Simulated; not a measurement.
Reaction: CH5SSi (SMILES [CH2]S[SiH3], doublet) → CH5SSi (SMILES CS[SiH2], doublet)
Each species at its own B3LYP-D3(BJ)/def2-TZVP minimum.

Total energies in hartree. Radicals and triplets start from unrestricted determinants; spin-orbit coupling is neglected. Cores are frozen in correlated methods. No relativity.

```tsv
species	HF/cc-pV(T+d)Z	CCSD(T)/cc-pV(T+d)Z	HF/cc-pV(Q+d)Z	CCSD(T)/cc-pV(Q+d)Z	CCSD(T)/cc-pV(D+d)Z	CCSDT(Q)/cc-pV(D+d)Z
1: CH5SSi (SMILES [CH2]S[SiH3], doublet)	-727.26559	-727.78813	-727.27551	-727.83019	-727.64588	-727.64801
2: CH5SSi (SMILES CS[SiH2], doublet)	-727.27367	-727.80298	-727.28308	-727.84428	-727.66093	-727.66308
```

Q: Work out the isomerisation energy (electronic) in kJ/mol: take Hartree-Fock from cc-pV(Q+d)Z, extrapolate the CCSD(T) correlation energy as X^-3 (X = 3, 4), and add CCSDT(Q) - CCSD(T) in cc-pV(D+d)Z. 1 hartree = 2625.5 kJ/mol.

A: 
Species 1: correlation (64·(-0.55468) - 27·(-0.52254))/37 = -0.57813; step -0.00213; E1 = -727.27551 + (-0.57813) + (-0.00213) = -727.85577
Species 2: correlation (64·(-0.56120) - 27·(-0.52931))/37 = -0.58447; step -0.00215; E2 = -727.28308 + (-0.58447) + (-0.00215) = -727.86970
-1·E1 +1·E2 = -0.01393 hartree = -36.6 kJ/mol.
